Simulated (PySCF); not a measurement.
Compound: C2H10N2Si.
Bonds: C1–C2, C2–N3, N3–Si4, Si4–N5. Hydrogens: H6, H7, H8 on C1; H9, H10 on C2; H11 on N3; H12, H13 on Si4; H14, H15 on N5.

Method used: PBE0-D3(BJ)/def2-SVP geometry optimisation, gas phase in PySCF.

(1) What internal coordinates does the optimisation give?

Results:

(1) 
| bond | length (Å) |
| --- | --- |
| C1–C2 | 1.523 |
| C2–N3 | 1.445 |
| N3–Si4 | 1.726 |
| Si4–N5 | 1.724 |
| C1–H6, C1–H7, C1–H8 | 1.102 |
| C2–H9, C2–H10 | 1.105 |
| N3–H11 | 1.015 |
| Si4–H12, Si4–H13 | 1.502 |
| N5–H14, N5–H15 | 1.013 |

Bonds in one row agree within 0.01 Å and their mean is given. A selection of angles:
| angle | degrees |
| --- | --- |
| C2–C1–H6 | 111.4 |
| H6–C1–H7 | 108.2 |
| C1–C2–N3 | 114.6 |
| C1–C2–H9 | 109.3 |
| N3–C2–H9 | 108.1 |
| N3–C2–H10 | 109.7 |
| H9–C2–H10 | 105.5 |
| C2–N3–Si4 | 126.3 |
| C2–N3–H11 | 113.8 |
| Si4–N3–H11 | 117.0 |
| N3–Si4–N5 | 108.0 |
| N3–Si4–H12 | 103.4 |
| N3–Si4–H13 | 117.8 |
| N5–Si4–H12 | 118.1 |
| N5–Si4–H13 | 103.2 |
| H12–Si4–H13 | 107.1 |
| Si4–N5–H14 | 120.1 |
| Si4–N5–H15 | 121.3 |
| H14–N5–H15 | 111.8 |

Dihedral angles: C1–C2–N3–Si4 -92° (anticlinal); C2–N3–Si4–N5 -151° (antiperiplanar). The mirror-image conformer, all signs reversed, is as good.

Of the pairs four or more bonds apart, H9···H12 is among the closest relative to their van der Waals radii: 2.49 Å, 104 % of the sum of Bondi's values. N5 (silicon-bound nitrogen) has angles 121.3°, 120.1° and 111.8°, sum 353.2°, 0.18 Å off the plane of its three neighbours. Si4 (SiH2 silicon) is distorted tetrahedral (angles from 103.2° to 118.1°). N3 (silicon-bound nitrogen) is almost planar (angles 126.3°, 117.0° and 113.8°, sum 357.2°, 0.13 Å off the plane of its three neighbours).

Point group: C1 (no symmetry element, even within 0.4 Å). No frequency check. The numbers are those of one conformer (C1–C2–N3–Si4 -92°, C2–N3–Si4–N5 -151°, N3–Si4–N5–H -151° and 61°).

Cost: the PBE0-D3(BJ)/def2-SVP geometry optimisation behind this (15 atoms in its input) took 70 s (wall time) on one thread of Arm Neoverse N1, with a peak memory of 0.52 GiB. The host was shared with other jobs.
